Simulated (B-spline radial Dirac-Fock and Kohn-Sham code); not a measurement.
Elastic and transport cross sections of berkelium for electrons

Method: relativistic (Dirac) partial waves in the static field of the Dirac-Fock atom with Furness-McCarthy exchange, without polarisation or absorption potentials. Computed with a B-spline atomic structure program. Below a few hundred eV the neglected polarisation potential matters, most of all at small angles. σ_tr1 and σ_tr2 weight the cross section with 1 − P₁ and 1 − P₂ of cos θ; "backward" is the share scattered beyond 90°.

```
energy (eV)  σ (a₀²)  σ_tr1 (a₀²)  σ_tr2 (a₀²)  σ/σ_tr1  backward (%)
         50     49.7         12.4         13.1     4.00            11
       59.2     45.3         11.5         10.3     3.93            12
         71     41.0         11.6         8.89     3.55            14
        100     33.5         13.2         10.7     2.53            20
        123     28.1         13.2         12.2     2.13            23
        176     19.8         9.23         10.2     2.15            20
        200     18.3         7.66         9.00     2.39            17
        300     17.3         4.92         6.89     3.53           8.9
        311     17.4         4.81         6.80     3.61           8.8
        383     17.3         4.37         6.31     3.96           9.1
        394     17.3         4.33         6.23     3.99           9.2
        417     17.2         4.25         6.08     4.05           9.5
        466     16.9         4.10         5.74     4.13            10
        497     16.7         4.01         5.52     4.17            10
        500     16.7         4.00         5.50     4.17            10
        517        ?            ?            ?        ?             ?
        522     16.5         3.94         5.35     4.19            11
        701     15.1         3.48         4.23     4.34            11
        716     15.0         3.44         4.15     4.35            11
        741     14.8         3.38         4.02     4.38            11
```

Task: Fill in the row for 517 eV.

Result: σ = 16.6 a₀², σ_tr1 = 3.96 a₀², σ_tr2 = 5.38 a₀², σ/σ_tr1 = 4.19, backward 11 %. The ratio σ/σ_tr1 is roughly the number of elastic collisions that randomise the direction.
